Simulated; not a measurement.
Results of a calculation; reference values are marked as such.
Question: All-electron atom: Db I in [Rn] 5f14 6d2 7s2 6f1 (not the ground configuration). Level of theory: Dirac Kohn-Sham, LDA (Slater exchange, VWN5 correlation), spin-unpolarised, spherical densities, finite nucleus; open shells fill j = l - 1/2 first; Fermi nuclear charge, rms radius 5.96 fm (estimated from 0.836 A^(1/3) + 0.57 fm) (a radial shooting solver on a logarithmic mesh with Libxc functionals).

Spin-orbit splittings of the eigenvalues, e(l+1/2) - e(l-1/2), with zeta = 2 splitting/(2l+1) and mean radii in bohr:

| shell | occ. | splitting (eV) | zeta (eV) | <r> j=l-1/2 | <r> j=l+1/2 |
|---|---|---|---|---|---|
| 2p | 6 | 7563 | 5042 | 0.03593 | 0.04810 |
| 3p | 6 | ? | ? | 0.1112 | 0.1329 |
| 3d | 10 | 331.8 | 132.7 | 0.1136 | 0.1197 |
| 4p | 6 | 499.8 | 333.2 | 0.2532 | 0.2939 |
| 4d | 10 | 85.87 | 34.35 | 0.2863 | 0.2976 |
| 4f | 14 | 24.53 | 7.009 | 0.2782 | 0.2835 |
| 5p | 6 | 135.9 | 90.62 | 0.5279 | 0.6119 |
| 5d | 10 | 19.79 | 7.917 | 0.6597 | 0.6873 |
| 5f | 14 | 3.343 | 0.9551 | 0.8885 | 0.9153 |
| 6p | 6 | 22.82 | 15.21 | 1.219 | 1.486 |
| 6d | 2 | 1.338 | 0.5353 | 2.208 | 2.373 |
| 6f | 1 | 0.00008646 | 0.00002470 | 17.11 | 17.12 |
| 7p | 0 | 2.055 | 1.370 | 3.565 | 4.357 |
| 7d | 0 | 0.04400 | 0.01760 | 10.62 | 11.22 |

Estimate the 3p splitting.

Answer: 1801 eV (zeta = 1201 eV).

Cost: the calculation behind this took 0.24 s on one thread of Arm Neoverse V2. The host was shared with other jobs.
